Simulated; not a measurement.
Gas-phase electronic energies from the program, PBE0-D4/def2-TZVP geometries. CCSD(T)/CBS adds triple-zeta CCSD(T) − MP2 to the extrapolated MP2 energy (def2 sets, frozen cores). This one scheme is used for every species. Functionals use def2-TZVPP. def2 core potentials past Kr. For Te outer-core shells are correlated without core-valence functions, which leaves a few kJ/mol of doubt a bond.

Consider the ligand exchange at a Te–C bond: `[TeH]C1[O][AlH][SiH2]1` + PH₃ → `P[TeH]` + `C1[O][AlH][SiH2]1`.

CCSD(T)/CBS gives -0.52 eV.

Task: Another level gave -0.60 eV. Which?
A. r2SCAN-D4/def2-TZVPP
B. PBE0/def2-TZVPP
C. HF/def2-TZVPP
D. SCS-MP2/def2-TZVPP

Result: A. r2SCAN-D4 -0.60, SCS-MP2/def2-TZVPP -0.51, PBE0 -0.67, HF/def2-TZVPP -0.74 eV.

Largest T1 diagnostic among the species: 0.016.

The D4 term adds +0.10 eV with B3LYP and +0.05 eV with PBE0; it sums over pairs of atoms, weighted by their polarisabilities, and B3LYP, whose exchange is more repulsive, gets the larger term. From PBE to PBE0 (25 % exact exchange), in def2-TZVPP and without D4, ΔE moves by −0.04 eV. In def2-TZVPP, CCSD(T) changes the Hartree–Fock value by +0.24 eV (the triples alone add +0.04 eV) and MP2 changes it by +0.26 eV.

B3LYP here is the variant with VWN-RPA as its local correlation; programs differ in this.

CCSD(T)/CBS has its own doubt, a few kJ/mol and more with outer-core shells, so smaller differences from it don't rank the levels.

Wall-clock times of runs on species here (4 to 10 atoms): PBE0-D4/def2-TZVPP single point (4 runs), 0.65 to 4.9 s each on 2 to 4 threads; PBE0-D4/def2-TZVP vibrational analysis (3 runs), 8.5 to 83 s each on 2 threads. They ran on Arm Neoverse V1 or Intel Xeon 6975P-C (where recorded). Some hosts were shared, so the times are rough. The program was a development build.
